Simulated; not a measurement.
Charge is removed step by step from the 6s1/2 level of the iridium ion Ir+, starting from [Xe] 4f14 5d7 6s1. Method: Dirac Kohn-Sham, PBE, spin-unpolarised, spherical densities, finite nucleus; open shells fill j = l - 1/2 first; Fermi nuclear charge, rms radius 5.4032 fm; computed with a radial shooting solver on a logarithmic mesh with Libxc functionals. At the starting occupation the eigenvalue is -13.507 eV. Estimate the energy to remove one whole electron from this level, the eigenvalue at the end, and how far E(n) bends from a straight line.

Answer. Delta-SCF 17.405 eV; final eigenvalue -21.403 eV; the deviation from the straight line is -0.987 eV at 0.5 electron removed, the largest on the grid computed. Slater's transition state (half an electron removed) gives 17.380 eV. Integrating minus the eigenvalue over the occupation (Janak's theorem) gives 17.405 eV. The mean slope of the eigenvalue, de/dn, is 7.90 eV per electron. Ionisation energy of Ir+ in the NIST Atomic Spectra Database: 17.0 eV (semi-empirical).

Beside tabulated values, note that spin-unpolarised runs miss the spin-polarisation part of the exchange energy of open shells.

Timing: 5 timed runs behind this took 0.15 to 0.16 s of wall time each (median 0.16 s), on one thread (processor not recorded).
